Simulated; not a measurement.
Species: Lr3+. Configuration: [Rn] 5f13 7s1 (not the ground configuration). All-electron calculation, Dirac Kohn-Sham, BLYP, spin-unpolarised, spherical densities, finite nucleus; open shells are shared between the two j in proportion to 2j + 1; Fermi nuclear charge, rms radius 5.95 fm (estimated from 0.836 A^(1/3) + 0.57 fm). Program: a radial shooting solver on a logarithmic mesh with Libxc functionals.

Radial electron density D(r) = 4 pi r^2 rho(r):

```
   r/bohr * D(r) (the largest magnitude, 203, reaches the edge; | marks zero)
 0.001446 |                 *
 0.001975 |                       *
 0.002677 |                              *
 0.003657 |                                      *
 0.004996 |                                           *
 0.006825 |                                              *
 0.009324 |                                            *
  0.01264 |                                        *
  0.01726 |                                        *
  0.02358 |                                              *
  0.03222 |                                                      *
  0.04402 |                                                    *
  0.05965 |                                             *
   0.0815 |                                                  *
   0.1113 |                                                     *
   0.1521 |                                       *
   0.2061 |                                      *
   0.2816 |                                      *
   0.3847 |                   *
   0.5256 |              *
   0.7181 |            *
   0.9732 |       *
    1.329 |   *
    1.816 |*
    2.481 *
     3.39 *
    4.594 *
    6.276 *
```

D(r) has 5 maxima, at r = 0.00699, 0.0355, 0.100, 0.242, 0.543 bohr, and minima at 0.0153, 0.0621, 0.176, 0.505 bohr, inside which lie 2.15, 10.69, 30.35, 64.33 electrons.

Timing: the run behind this took 0.17 s on one thread (processor not recorded).
